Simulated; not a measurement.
These are the eigenvalues of the occupied orbitals of an atom or ion with whole-number occupations (eV). Calculated with a radial shooting solver on a logarithmic mesh with Libxc functionals: Dirac Kohn-Sham, LDA (Slater exchange, Perdew-Wang correlation), spin-unpolarised, spherical densities, finite nucleus; Fermi nuclear charge, rms radius of each element as measured or else 0.836 A^(1/3) + 0.57 fm.

orbital  eigenvalue
1s1/2     -160967.8
2s1/2     -31721.49
2p1/2     -30810.26
2p3/2     -23246.85
3s1/2     -8338.274
3p1/2     -7902.564
3p3/2     -6101.267
3d3/2     -5414.506
3d5/2     -5082.681
4s1/2     -2289.319
4p1/2     -2081.582
4p3/2     -1581.789
4d3/2     -1254.882
4d5/2     -1169.012
4f5/2     -738.0506
4f7/2     -713.5202
5s1/2     -553.8266
5p1/2     -464.6947
5p3/2     -328.7547
5d3/2     -198.4527
5d5/2     -178.6554
6s1/2      -89.9719
6p1/2      -61.6511
6p3/2      -38.9980
5f5/2      -31.5931
5f7/2      -28.2547
7s1/2      -12.7959
6d3/2      -10.4411

Which element is it, and in what charge state? The configuration may be excited. Open shells, if any, fill j = l - 1/2 first.

Answer. Z = 105, dubnium, charge +1: Db+ in [Rn] 5f14 6d3 7s1. The list shows which subshells hold electrons but not how many an open one holds; the 1s level, -5915.5 hartree, gives Z - s = 108.8 by -(Z - s)^2/2, which with screening and relativity narrows Z to a few neighbours, and the depths of the outer levels then fix element, charge and occupations together.

The run behind this took 0.23 s on one thread (processor not recorded).
